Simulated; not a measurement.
Reactions of C3H8AlCl (`C[CH2][Al]([CH3])[Cl]`).

Gas-phase electronic energies from the program, PBE0-D4/def2-TZVP geometries. CBS: MP2 limit from def2 TZ/QZ plus the TZ coupled-cluster correction, frozen cores. This one scheme is used for every species. Functionals use def2-TZVPP. For Br, Se outer-core shells are correlated without core-valence functions, which leaves a few kJ/mol of doubt a bond. Scalar relativity is left out up to krypton. One conformer a species, not always the lowest.

| reaction | ωB97M-V (kcal/mol) |
| --- | --- |
| `C[CH2][Al]([CH3])[Cl]` + H₂ → `C[CH2][AlH][CH3]` + HCl | 38.4 |
| `C[CH2][Al]([CH3])[Cl]` + SiH₄ → `C[CH2][Al]([SiH3])[Cl]` + CH₄ | -0.5 |
| `C[CH2][Al]([CH3])[Cl]` + `OBS` → `CCOBS` + `[CH3][AlH][Cl]` | 15.7 |
| `C[CH2][Al]([CH3])[Cl]` + `O=C=NB(Cl)Cl` → `[CH3][Al]([Cl])[N]=C=O` + `CCB(Cl)Cl` | -16.9 |
| `C[CH2][Al]([CH3])[Cl]` + `O=C[SeH]` → `CC(=O)[SeH]` + `[CH3][Al]([CH3])[Cl]` | -12.1 |
| `C[CH2][Al]([CH3])[Cl]` + `CCOBO` → `[CH3][Al]([Cl])[BH]O` + diethyl ether | 58.1 |
| `C[CH2][Al]([CH3])[Cl]` + `C[C@H]1C[Si@H]1Cl` → `C[CH2][Al]([CH3])[CH3]` + `Cl[C@H]1C[Si@@H]1Cl` | 49.1 |
| `C[CH2][Al]([CH3])[Cl]` + HBr → `[CH3][Al]([Cl])[Br]` + ethane | -41.9 |
| `C[CH2][Al]([CH3])[Cl]` + H–F → `C[CH2][Al]([F])[Cl]` + CH₄ | -45.7 |
| `C[CH2][Al]([CH3])[Cl]` + CH₄ → `C[CH2][Al]([CH3])[CH3]` + HCl | 44.4 |

(1) Give the CCSD(T)/CBS values in the same order. (An estimate is asked.)

Largest T1 diagnostic: 0.015, for `O=C=NB(Cl)Cl`.

Answers

(1) The program gave: 38.7, -2.2, 16.0, -18.0, -12.0, 57.2, 49.8, -42.8, -45.4, 44.5 kcal/mol.

Wall times of runs on species here (2 to 16 atoms): PBE0-D4/def2-TZVPP single point (27 runs), 0.05 to 6.5 s each; wB97M-V/def2-TZVPP single point (27 runs), 0.15 to 23 s each; PBE0-D4/def2-TZVP relaxation (27 runs), 0.15 s to 3.3 min each; CCSD(T)/def2-TZVPP single point (27 runs), 0.1 s to 17 min each. They ran on 2 to 4 threads of various AMD EPYC, Arm Neoverse and Intel Xeon processors (where recorded). Some hosts were shared, and the program was a development build.
